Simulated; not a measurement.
Consider the substitution at a C–C bond: `FCC1(F)C=N1` + `CB(O)O` → `CB(O)OCF` + `FC1C=N1`.

Isolated molecules relaxed with PBE0-D4/def2-TZVP; ΔE leaves out vibrations. CCSD(T)/CBS is the MP2 limit (def2-TZVPP, def2-QZVPP) plus CCSD(T) − MP2 in def2-TZVPP, frozen cores. This one scheme is used for every species. Functionals use def2-TZVPP. One conformer a species, not always the lowest.

`FCC1(F)C=N1`:

```xyz
9

F    -1.934    0.131    0.610
C    -1.025    0.136   -0.426
C     0.361    0.324    0.091
F     0.572    1.603    0.513
C     1.248   -0.684    0.563
N     1.503   -0.298   -0.608
H    -1.092   -0.817   -0.955
H    -1.282    0.956   -1.103
H     1.649   -1.350    1.315
```

`CB(O)O`:

Z-matrix (Å, degrees):
```
C
B 1 1.566
H 1 1.091 2 111.9
H 1 1.096 2 109.3 3 118.3
H 1 1.091 2 112.0 3 -123.3
O 2 1.370 1 118.5 3 -29.5
O 2 1.370 1 118.5 3 151.5
H 6 0.960 2 115.6 1 -178.2
H 7 0.960 2 115.6 1 178.2
```

`CB(O)OCF`:

```xyz
12

C     0.817    0.065   -1.223
B    -0.007    0.859   -0.155
O    -0.062    2.214   -0.203
O    -0.727    0.262    0.866
C    -0.694   -1.095    1.079
F     0.443   -1.435    1.771
H     1.358    0.743   -1.883
H     1.537   -0.611   -0.754
H     0.164   -0.556   -1.846
H    -0.594    2.580    0.510
H    -1.552   -1.367    1.698
H    -0.682   -1.660    0.142
```

`FC1C=N1`:

```xyz
6

F    -1.652   -0.238   -0.206
C    -0.303   -0.406   -0.270
C     0.549    0.603    0.248
N     0.413   -0.390    1.012
H    -0.044   -1.138   -1.027
H     1.037    1.569    0.243
```

```csv
level,ΔE (kJ/mol)
r2SCAN-D4,16.9
ωB97X-V,15.2
B2PLYP,17.1
PBE,18.4
r2SCAN,17.2
CCSD(T)/def2-TZVPP,17.5
MP2/def2-QZVPP,22.9
MP2/CBS(def2),24.2
```

Question: What does CCSD(T)/CBS give? (Best estimate.)

Answer: the program gave: +20.6 kJ/mol. The listed levels differ from it by -3.7, -5.4, -3.5, -2.2, -3.4, -3.1, 2.3, 3.6 kJ/mol.

Largest T1 diagnostic among the species: 0.012.

In def2-TZVPP, CCSD(T) changes the Hartree–Fock value by +7.0 kJ/mol (the triples alone add +0.3 kJ/mol) and MP2 changes it by +10.6 kJ/mol.

CCSD(T)/CBS has its own doubt, a few kJ/mol and more with outer-core shells, so smaller differences from it don't rank the levels.

Wall-clock times of runs on species here (6 to 12 atoms): PBE0-D4/def2-TZVPP single point (4 runs), 1.4 to 3.4 s each; wB97X-V/def2-TZVPP single point (4 runs), 4.5 to 8 s each; PBE0-D4/def2-TZVP relaxation (4 runs), 13 to 83 s each; PBE0-D4/def2-TZVP vibrational analysis (3 runs), 44 s to 3.7 min each. They ran on 2 to 4 threads of Arm Neoverse V1 or Intel Xeon Platinum 8488C (where recorded). Some hosts were shared with other jobs. The program was a development build.
